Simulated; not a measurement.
C₆H₉N (`N#CC1CCCC1`). Charge 0, multiplicity 1. All single points use the PBE0-D4/def2-TZVP geometry.

```xyz
16

N     0.649   -2.800    0.880
C    -0.020   -1.912    0.585
C    -0.842   -0.769    0.208
C    -0.538    0.447    1.095
C     0.761    1.022    0.520
C     0.811    0.568   -0.956
C    -0.463   -0.253   -1.188
H    -1.889   -1.078    0.268
H    -0.469    0.193    2.154
H    -1.362    1.155    0.976
H     0.792    2.108    0.622
H     1.620    0.628    1.065
H     1.693   -0.051   -1.130
H     0.872    1.408   -1.649
H    -0.335   -1.054   -1.917
H    -1.278    0.387   -1.535
```

Problem. What is the dipole moment at r2SCAN/def2-TZVPP? (An estimate is asked.)

Solution. Computed: 4.21 D, with components (-1.94, 3.55, -1.15) D in this frame, pointing from negative to positive charge.

Problem. And with PBE, B3LYP, ωB97M-V? (An estimate is asked.)

Solution. The program gave: PBE 4.10 D, B3LYP 4.16 D, ωB97M-V 4.14 D.

Problem. Give the Mulliken charges with r2SCAN, ωB97M-V, PBE in def2-TZVPP. (An estimate is asked.)

Solution. The program gave:
```
atom  r2SCAN  ωB97M-V    PBE
  N1   -0.05    -0.01   0.09
  C2   -0.33    -0.24  -0.42
  C3    0.33     0.05   0.21
  C4   -0.10    -0.21  -0.15
  C5   -0.07    -0.19  -0.15
  C6   -0.07    -0.19  -0.15
  C7   -0.10    -0.21  -0.15
  H8    0.05     0.11   0.08
  H9    0.05     0.12   0.08
 H10    0.04     0.12   0.07
 H11    0.03     0.10   0.07
 H12    0.05     0.12   0.09
 H13    0.05     0.12   0.09
 H14    0.03     0.10   0.07
 H15    0.05     0.12   0.08
 H16    0.04     0.12   0.07
```

B3LYP here is the variant with VWN-RPA as its local correlation; programs differ in this.

Wall-clock times of runs on this molecule (16 atoms): wB97M-V/def2-TZVPP single point, 13 s; PBE0-D4/def2-TZVPP single point, 15 s; B97M-V/def2-TZVPP single point, 17 s; PBE0-D4/def2-TZVP relaxation, 23 s; PBE0-D4/def2-TZVP vibrational analysis, 4.1 min. They ran on one NVIDIA H100 GPU, with 2 threads of AMD EPYC 7R13. The hosts and some GPUs were shared, so the times are rough. The program was a development build.
